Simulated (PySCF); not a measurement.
A PySCF script (with the pyscf-properties extension) for the NMR shieldings of SMILES FC(F)(F)C#CC(F)(F)F, C$_{4}$F$_{6}$, on a PBE0-D3(BJ)/def2-TZVP geometry:

```python
import basis_set_exchange as bse
import numpy as np
from pyscf import gto, dft
from pyscf.prop import nmr

atoms = """
F     2.050714   -0.584440   -1.867660
C     1.478181   -1.190883   -0.829742
F     2.424080   -1.450051    0.071157
F     0.979189   -2.350754   -1.252173
C     0.425740   -0.348969   -0.249387
C    -0.426580    0.338160    0.228288
C    -1.468543    1.183887    0.821371
F    -2.140617    0.518481    1.758781
F    -0.933973    2.265779    1.384816
F    -2.337255    1.586142   -0.104170
"""
names = dict.fromkeys(["F", "C"], "pcSseg-2")
basis = {el: gto.basis.parse(bse.get_basis(n, elements=[el], fmt="nwchem")) for el, n in names.items()}
mol = gto.M(atom=atoms, basis=basis, charge=0, verbose=0)
mf = dft.RKS(mol, xc="HYB_GGA_XC_WB97X_D")
mf.grids.level = 2
mf.grids.alignment = dft.numint.BLKSIZE   # the property module wants whole blocks of grid points
mf.conv_tol = 1e-9
mf.kernel()

calc = nmr.RKS(mf)   # GIAO
C = mf.mo_coeff
Co = C[:, mf.mo_occ > 0]
resp = mf.gen_response(singlet=True, hermi=2)
def vind(x):   # induced exchange potential for any number of trial vectors
    d = np.einsum("pi,xij,qj->xpq", C, 2 * x.reshape(-1, C.shape[1], Co.shape[1]), Co, optimize=True)
    return np.einsum("xpq,pi,qj->xij", resp(d - d.transpose(0, 2, 1)), C, Co, optimize=True).ravel()
mo1, _ = nmr.rhf.solve_mo1(calc, with_cphf=vind)
sigma = calc.kernel(mo1)
for i, s in enumerate(sigma):   # ppm
    print("%2d %-2s %9.2f" % (i, mol.atom_pure_symbol(i), np.trace(s) / 3))
```

Task: What are the results?

Result: 
```
 0 F     240.41
 1 C      60.55
 2 F     239.96
 3 F     240.64
 4 C     103.81
 5 C     103.85
 6 C      60.53
 7 F     240.25
 8 F     239.97
 9 F     240.61
```

These numbers come from an equivalent density-fitted implementation of the same equations, which agrees with the script to about 0.01 ppm for H and up to a few tenths of a ppm for heavy atoms, so last digits may differ.

Task: Turn these shieldings into chemical shifts. References, each an isolated molecule treated in the same way: ¹⁹F (184.95 ppm) vs CFCl3; TMS for ¹³C (186.29 ppm).

Result: Averaging equivalent atoms: F 0/2/3/7/8/9: -55.4; C 1/6: 125.7; C 4/5: 82.5 ppm. Unscaled 19F shifts against computed CFCl3 carry errors that often reach 10 to 50 ppm.

Size and cost of the density-fitted run: 360 basis functions, 49 s wall time on 1 thread of an AMD EPYC 9R45 96-Core, shared host; peak memory 1.7 GiB.
